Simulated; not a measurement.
C28H12CoN4⁺, that is Co tetraethynylporphyrin with one electron fewer. The state is a singlet with charge 1. Geometry PBE-D4/def2-SVP, that of the neutral doublet.

Cartesian coordinates in Å:
```
C -2.590 -3.506 4.274
C -2.073 -2.801 3.414
C -1.467 -1.982 2.414
C -0.067 -1.859 2.399
C 0.782 -2.528 3.351
C 2.066 -2.182 3.033
C 1.982 -1.306 1.892
N 0.669 -1.106 1.500
C 3.116 -0.745 1.282
C 4.405 -1.057 1.810
C 5.511 -1.328 2.266
C 3.029 0.112 0.171
C 4.189 0.693 -0.456
C 3.727 1.459 -1.490
C 2.291 1.334 -1.480
N 1.860 0.505 -0.458
C 1.467 1.987 -2.412
C 2.074 2.808 -3.409
C 2.596 3.512 -4.267
C 0.067 1.860 -2.400
C -0.782 2.526 -3.354
C -2.066 2.177 -3.039
C -1.982 1.303 -1.896
N -0.669 1.107 -1.501
C -3.116 0.742 -1.286
C -4.406 1.050 -1.815
C -5.514 1.316 -2.267
C -3.029 -0.111 -0.172
C -4.189 -0.690 0.456
C -3.727 -1.453 1.493
C -2.292 -1.329 1.482
N -1.860 -0.503 0.458
H -3.046 -4.127 5.032
H 0.416 -3.177 4.153
H 3.004 -2.480 3.513
H 6.485 -1.566 2.669
H 5.219 0.520 -0.127
H 4.287 2.065 -2.210
H 3.055 4.133 -5.023
H -0.417 3.176 -4.156
H -3.004 2.471 -3.522
H -6.491 1.550 -2.666
H -5.219 -0.518 0.126
H -4.289 -2.055 2.215
Co 0.000 0.001 0.000
```

Single mean-field runs in def2-SVP are fitted with def2-universal-jkfit. A triplet lies near this restricted singlet, and broken spin symmetry wasn't tried. At PBE-D4/def2-SVP, r2SCAN-D4/def2-SVP an occupied level lies above an empty one. The order of the spin states hangs on the level: the triplet lies 0.77 eV below the singlet at PBE-D4/def2-SVP, but 0.07 eV above it at PBE0-D4/def2-SVP.

(1) Estimate the orbital energies around the gap (eV) with PBE-D4/def2-SVP, r2SCAN-D4/def2-SVP, PBE0-D4/def2-SVP.

Results:

(1) 
| orbital | PBE-D4/def2-SVP | r2SCAN-D4/def2-SVP | PBE0-D4/def2-SVP |
| --- | --- | --- | --- |
| HOMO−5 | -9.38 | -9.61 | -10.60 |
| HOMO−4 | -8.81 | -9.39 | -10.53 |
| HOMO−3 | -8.51 | -8.67 | -10.16 |
| HOMO−2 | -8.24 | -8.66 | -10.16 |
| HOMO−1 | -8.06 | -8.63 | -9.15 |
| HOMO | -7.90 | -8.41 | -9.00 |
| LUMO | -8.28 | -8.42 | -8.01 |
| LUMO+1 | -6.49 | -6.51 | -6.03 |
| LUMO+2 | -6.47 | -6.51 | -6.03 |
| LUMO+3 | -6.00 | -5.76 | -4.60 |
| LUMO+4 | -5.38 | -5.30 | -4.55 |
| LUMO+5 | -3.41 | -3.22 | -2.40 |

Wall time of the runs with 45 atoms in the input: r2SCAN-D4/def2-SVP single point, 15 s; PBE-D4/def2-SVP single point, 21 s; PBE0-D4/def2-SVP single point, 22 s. They ran on one NVIDIA H100 GPU, with 2 threads of AMD EPYC 7R13. Launch command: `dft run in.yaml --threads 2 --pin off --events-out ev --progress --plain --max-ram 32768MiB --backend cuda --devices 0, --max-vram 18GiB`. This isn't a like-for-like benchmark. The hosts and some GPUs were shared, and the program was a development build.
